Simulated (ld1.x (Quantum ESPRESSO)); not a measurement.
## Reading a pseudo-wave (Pa (Z = 91))

Columns: radius, all-electron u(r) and pseudo u(r) of the 7p shell (level -1.16 eV) of protactinium in the configuration [Rn] 5f2 6d1 7s2 7p0; PBE, scalar-relativistic, RRKJ scheme, ld1.x (Quantum ESPRESSO) 7.5.

```csv
r (bohr),all-electron,pseudo
0.200,0.0363,-0.0016
0.400,-0.0046,-0.0063
0.600,-0.1159,-0.0138
0.800,-0.0520,-0.0235
1.000,0.0665,-0.0351
1.200,0.1544,-0.0481
1.400,0.1912,-0.0624
1.600,0.1834,-0.0779
1.800,0.1448,-0.0951
2.000,0.0881,-0.1144
2.200,0.0230,-0.1362
2.400,-0.0440,-0.1610
2.600,-0.1087,-0.1887
2.800,-0.1688,-0.2193
3.000,-0.2231,-0.2518
3.200,-0.2711,-0.2854
3.400,-0.3128,-0.3185
3.600,-0.3481,-0.3498
3.800,-0.3775,-0.3777
4.000,-0.4013,-0.4013
4.200,-0.4198,-0.4198
4.400,-0.4334,-0.4334
4.600,-0.4428,-0.4428
4.800,-0.4481,-0.4481
5.000,-0.4502,-0.4502
5.200,-0.4493,-0.4493
```

(1) How many radial nodes do the two functions have?

(2) At about which radius was the pseudo-wave matched?

(3) Where does each function peak?

(4) Is the pseudo-wave norm-conserving?

## Answers

(1) The all-electron 7p function has n − l − 1 = 5 (the table is too coarse to show those close to the nucleus); the pseudo-wave has 0, since the states of the same l below it are removed with the core.

(2) 4.00 bohr, where the columns begin to agree (steps of 0.20 bohr).

(3) Outermost all-electron maximum near 5.00 bohr, pseudo maximum near 5.00 bohr (to the table’s step).

(4) Yes: the RRKJ scheme keeps the norm inside the radius equal to the all-electron one, which fixes the energy derivative of the logarithmic derivative at the level.

The run behind this took 3.5 s on one thread (processor not recorded).
